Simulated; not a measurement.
Computed order of ionisation of plutonium. At each step one electron was removed from each of the four highest sub-shells of the ion before, moves of one valence electron (up to charge 6) and mostly the configuration listed by NIST too were tried, and the lowest configuration was kept. All-electron calculation, Dirac Kohn-Sham, relativistic LDA (MacDonald-Vosko exchange, VWN5 correlation), spin-unpolarised, spherical densities, finite nucleus; Fermi nuclear charge, rms radius of each element as measured or else 0.836 A^(1/3) + 0.57 fm. Program: a radial shooting solver on a logarithmic mesh with Libxc functionals. Sub-shells are occupied by j as written (lower j first in brackets).

species   lowest configuration found                                               NIST configuration  margin to the next tried (eV)  IE (eV)  NIST IE (eV)       kind
Pu       [Rn] 5f(5/2: 6, 7/2: 0) 7s2                                                             same                          1.738    6.510         6.026       exp.
Pu+      [Rn] 5f(5/2: 6, 7/2: 0) 7s1                                                             same                          1.090   11.876          11.5  semi-emp.
Pu2+         [Rn] 5f(5/2: 6, 7/2: 0)                                                             same                          2.595   22.108          21.1  semi-emp.
Pu3+         [Rn] 5f(5/2: 5, 7/2: 0)                                                             same                          6.595   36.184          35.0  semi-emp.
Pu4+         [Rn] 5f(5/2: 4, 7/2: 0)                                                             same                         10.615   51.712            49     theory
Pu5+         [Rn] 5f(5/2: 3, 7/2: 0)                                                             same                         12.490   68.453            80     theory
Pu6+         [Rn] 5f(5/2: 2, 7/2: 0)  [Hg] 5f(5/2: 3, 7/2: 0) 6p(1/2: 2, 3/2: 3) lies 9.815 eV higher                          9.815   86.256            95     theory
Pu7+         [Rn] 5f(5/2: 1, 7/2: 0)                                           differs (not computed)                          6.808   105.02           109     theory
Pu8+                            [Rn]                                           differs (not computed)                          3.506   124.60           124     theory
Pu9+         [Hg] 6p(1/2: 2, 3/2: 3)                                           differs (not computed)                         15.798   139.32           139     theory
Pu10+        [Hg] 6p(1/2: 2, 3/2: 2)                                           differs (not computed)                         16.436   154.34           159     theory
Pu11+        [Hg] 6p(1/2: 2, 3/2: 1)                                           differs (not computed)                         17.095   169.61           179     theory
Pu12+        [Hg] 6p(1/2: 2, 3/2: 0)                                                             same                         17.781   203.58           200     theory
Pu13+        [Hg] 6p(1/2: 1, 3/2: 0)                                                             same                         24.297   220.77           219     theory

Reference values: NIST Atomic Spectra Database (exp. = measured, semi-emp. = semi-empirical, theory = theoretical value adopted there). Spin polarisation and multiplet splitting are left out, so open shells lie too high by an amount that depends on their filling. Tried without a valid solution: [Rn] 5f(5/2: 6, 7/2: 1) 7s1.

Beside tabulated values, note that spin-unpolarised runs miss the spin-polarisation part of the exchange energy of open shells.

Run times: 15 timed runs behind this took 0.17 to 4 s of wall time each (median 0.19 s), on one thread (processor not recorded).
